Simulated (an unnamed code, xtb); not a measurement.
Ranking isomers of C6H8F2

10 gas-phase structures of C6H8F2, from a drawn sample of its isomers (lower ones may exist). Each was relaxed with GFN2-xTB; where two conformers were screened, the lower at r2SCAN-D4/def2-SVP is listed:

A. `C=C(/C=C\F)CCF`, a singlet
B. `F/C=C1/CCC[C@@H]1F`, a singlet
C. `FC[C@@H]1C[C@]12C[C@H]2F`, a singlet
D. `F[C@@H]1CC=C[C@@H](F)C1`, a singlet
E. `C[C@@H](F)[C@H]1C=C(F)C1`, a singlet
F. `C=C(F)/C=C(\C)CF`, a singlet
G. `C/C=C(F)/C(C)=C/F`, a singlet
H. `C=CC/C(F)=C(/C)F`, a singlet
I. `C=C/C=C\CC(F)F`, a singlet
J. `F[C@@H]1[C@H]2C[C@H](C2)[C@@H]1F`, a singlet

**Question.** Which do you expect lowest at r2SCAN-D4/def2-SVP, and how would the others follow?

**Answer.** Calculated order at r2SCAN-D4/def2-SVP: D (0.000), B (0.319), G (0.587), I (0.684), J (0.722), F (0.824), H (1.031), A (1.062), E (1.114), C (1.807) eV. Less than 1 kcal/mol parts I and J; H and A, so the order within those pairs means little.

Energies above the lowest of each column, in eV; the last columns are at B3LYP/def2-SVP geometries and were run for some of them only (a dash: not run or not comparable):

```json
{"structure": "D", "GFN2-xTB": "0.000", "HF/STO-3G": "0.148", "r2SCAN-D4/def2-SVP": "0.000", "B3LYP/def2-SVP": "0.000", "CCSD(T)/def2-SVP + ΔMP2/def2-TZVPP": "0.000"}
{"structure": "B", "GFN2-xTB": "0.092", "HF/STO-3G": "0.098", "r2SCAN-D4/def2-SVP": "0.319", "B3LYP/def2-SVP": "0.322", "CCSD(T)/def2-SVP + ΔMP2/def2-TZVPP": "0.358"}
{"structure": "G", "GFN2-xTB": "0.880", "HF/STO-3G": "1.588", "r2SCAN-D4/def2-SVP": "0.587", "B3LYP/def2-SVP": "0.497", "CCSD(T)/def2-SVP + ΔMP2/def2-TZVPP": "0.756"}
{"structure": "I", "GFN2-xTB": "1.236", "HF/STO-3G": "2.043", "r2SCAN-D4/def2-SVP": "0.684", "B3LYP/def2-SVP": "0.494", "CCSD(T)/def2-SVP + ΔMP2/def2-TZVPP": "0.615"}
{"structure": "J", "GFN2-xTB": "0.215", "HF/STO-3G": "0.000", "r2SCAN-D4/def2-SVP": "0.722", "B3LYP/def2-SVP": "0.895", "CCSD(T)/def2-SVP + ΔMP2/def2-TZVPP": "–"}
{"structure": "F", "GFN2-xTB": "1.067", "HF/STO-3G": "2.016", "r2SCAN-D4/def2-SVP": "0.824", "B3LYP/def2-SVP": "0.694", "CCSD(T)/def2-SVP + ΔMP2/def2-TZVPP": "–"}
{"structure": "H", "GFN2-xTB": "1.225", "HF/STO-3G": "1.902", "r2SCAN-D4/def2-SVP": "1.031", "B3LYP/def2-SVP": "–", "CCSD(T)/def2-SVP + ΔMP2/def2-TZVPP": "–"}
{"structure": "A", "GFN2-xTB": "1.243", "HF/STO-3G": "2.173", "r2SCAN-D4/def2-SVP": "1.062", "B3LYP/def2-SVP": "–", "CCSD(T)/def2-SVP + ΔMP2/def2-TZVPP": "–"}
{"structure": "E", "GFN2-xTB": "0.996", "HF/STO-3G": "1.294", "r2SCAN-D4/def2-SVP": "1.114", "B3LYP/def2-SVP": "–", "CCSD(T)/def2-SVP + ΔMP2/def2-TZVPP": "–"}
{"structure": "C", "GFN2-xTB": "1.243", "HF/STO-3G": "2.192", "r2SCAN-D4/def2-SVP": "1.807", "B3LYP/def2-SVP": "–", "CCSD(T)/def2-SVP + ΔMP2/def2-TZVPP": "–"}
```

CCSD(T)/def2-SVP + ΔMP2/def2-TZVPP puts D lowest of those it was run on; HF/STO-3G picks J. CCSD(T)/def2-SVP + ΔMP2/def2-TZVPP orders those it was run on as D (0.000), B (0.358), I (0.615), G (0.756) eV. Flexible structures stand in one conformer each, not always the lowest. Frequencies (GFN2-xTB) were run for B, D, G, I alone. ΔMP2 is the change of the MP2 energy from the smaller to the larger basis.

Over these structures GFN2-xTB departs from r2SCAN-D4/def2-SVP by 0.288 eV on average once a common shift is removed. The r2SCAN-D4/def2-SVP energy: about 2.2 s on a shared host (unnamed code, xtb 6.7.1).

Hardware for the timed runs behind this: 4 threads of Arm Neoverse V1. The machines were shared with other jobs. The unnamed code was a development build.
